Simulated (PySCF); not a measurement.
Highest occupied level (eV) of eight silicon and germanium compounds: PBE beside HF, computed with PySCF for isolated molecules in the bases named; differences from unrounded values. The eight are the first of their class met in an unordered collection, after screening for sound electronic states; none was chosen by its value. Each molecule has one DFT geometry for both levels.

| molecule | basis | HF | PBE | difference |
|---|---|---|---|---|
| ethenyl silylformate (C₃H₆O₂Si), SMILES C=COC([SiH3])=O | def2-TZVP | -9.99 | -6.37 | 3.62 |
| C₂H₅ClOSi, SMILES C=C[Si@H](O)Cl | def2-TZVP | -10.73 | ___ | ___ |
| Ge(H)(OH)2(OMe) (CH6GeO3), SMILES C[O][GeH]([OH])[OH] | def2-TZVP | -12.29 | -6.53 | 5.75 |
| ClF₃H₂OSi₂, SMILES F[Si](F)(F)O[SiH2]Cl | def2-TZVP | -12.72 | -7.96 | 4.76 |
| CH₁₀FNSi₃, SMILES C[SiH2][Si@@H](N)[SiH2]F | def2-TZVP | -10.24 | -6.10 | 4.14 |
| Si(F)2(Cl)(vinyl) (C₂H₃ClF₂Si), SMILES F[Si](Cl)(C=C)F | def2-TZVP | -11.24 | -7.62 | 3.62 |
| Si(F)2(OH)(OSiH3) (F2H4O2Si2), SMILES F[Si](O[SiH3])(F)O | def2-TZVP | -12.97 | ___ | ___ |
| C₄H₅NSi, SMILES N#CC1=CC[SiH2]1 | def2-TZVP | -10.43 | ___ | ___ |

**Question.** What belongs in the gaps? (Estimate from the structure and the level; the computed values follow.)

**Answer.** 
- Si(F)2(OH)(OSiH3) (F2H4O2Si2), SMILES F[Si](O[SiH3])(F)O, PBE: -7.93
- Si(F)2(OH)(OSiH3) (F2H4O2Si2), SMILES F[Si](O[SiH3])(F)O, difference: 5.04
- C₂H₅ClOSi, SMILES C=C[Si@H](O)Cl, PBE: -7.20
- C₂H₅ClOSi, SMILES C=C[Si@H](O)Cl, difference: 3.53
- C₄H₅NSi, SMILES N#CC1=CC[SiH2]1, PBE: -7.02
- C₄H₅NSi, SMILES N#CC1=CC[SiH2]1, difference: 3.41

PBE lies below HF in 0 and above it in 8 of the eight; the mean signed difference is 4.23 and the largest 5.75 eV.
